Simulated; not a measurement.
Calculated with an electronic-structure code (gas phase, PBE0-D4/def2-TZVP geometries, no zero-point term in ΔE). CCSD(T)/CBS adds triple-zeta CCSD(T) − MP2 to the extrapolated MP2 energy (def2 sets, frozen cores). This one scheme is used for every species. DFT in def2-TZVPP. B3LYP here is the variant with VWN-RPA as its local correlation; programs differ in this. One conformer a species, not always the lowest.

Reaction (formal exchange of groups at a B–O bond): `BOBF` + `COC` → `COCBF` + `BO`

CCSD(T)/CBS gives +126.4 kJ/mol.

Q: Another level gave +146.3 kJ/mol. Which?
A. PBE0-D4/def2-TZVPP
B. HF/def2-TZVPP
C. B3LYP-D4/def2-TZVPP
D. PBE-D4/def2-TZVPP

A: B. HF/def2-TZVPP 146.3, B3LYP-D4 126.6, PBE-D4 114.4, PBE0-D4 120.4 kJ/mol.

Largest T1 diagnostic among the species: 0.014.

From PBE to PBE0 (25 % exact exchange), in def2-TZVPP and without D4, ΔE moves by +5.9 kJ/mol. In def2-TZVPP, CCSD(T) changes the Hartree–Fock value by −20.1 kJ/mol (the triples alone add −2.2 kJ/mol) and MP2 changes it by −17.7 kJ/mol.

CCSD(T)/CBS has its own doubt, a few kJ/mol and more with outer-core shells, so smaller differences from it don't rank the levels.

Wall-clock times of runs on species here (5 to 11 atoms): PBE-D4/def2-TZVPP single point (4 runs), 0.75 to 1.9 s each; PBE0-D4/def2-TZVP vibrational analysis (3 runs), 13 to 52 s each. They ran on 2 to 4 threads of Arm Neoverse V1 (where recorded). Some hosts were shared with other jobs. The program was a development build.
